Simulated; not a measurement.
Results at the PBE0-D4/def2-TZVP geometry: HOMO–LUMO gap (PBE/def2-TZVPP) 6.21 eV; size of the dipole moment (PBE/def2-TZVPP) 0.73 D; HOMO–LUMO gap (PBE0/def2-TZVPP) 8.63 eV.

Each molecule was computed in one conformer, which needn't be the lowest.

Which molecule gave them?
A. `O=C=C[SiH3]`
B. `C=C=NC(=N)Cl`
C. `CCOCN`
D. `CS[SiH](O)O`

C. The others give `C=C=NC(=N)Cl`: 4.08, 1.26, 6.30; `CS[SiH](O)O`: 5.10, 1.10, 7.25; `O=C=C[SiH3]`: 4.04, 1.22, 6.33.

Wall-clock times of runs on species here: PBE0-D4/def2-TZVP vibrational analysis (2 runs), 99 s to 1.8 min each. They ran on 2 to 4 threads of AMD EPYC 7B13 or Arm Neoverse V1. Shared hosts; development build.
